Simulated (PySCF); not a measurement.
All values below come from PySCF with TPSSh-D3(BJ)/def2-TZVP // PBE-D3(BJ)/def2-SVP. All species are isolated molecules in the gas phase. One relaxed conformer stands for a flexible species; it need not be the lowest. 

Reference species: [Au(CNH)(CH3)] (neutral, multiplicity 1).

```
Quantity               Result
-------------------  --------
LUMO                 -1.49 eV
coordination number         2
HOMO                 -6.16 eV
```

Changed species: [Au(H2O)(CH3)] (L = H2O, X = CH3; the reference has L = CNH, X = CH3).

What does the change do to the LUMO, coordination number and HOMO?

the LUMO rises by 0.42 eV, to -1.07 eV; the coordination number hardly moves; the HOMO rises by 0.28 eV, to -5.88 eV.
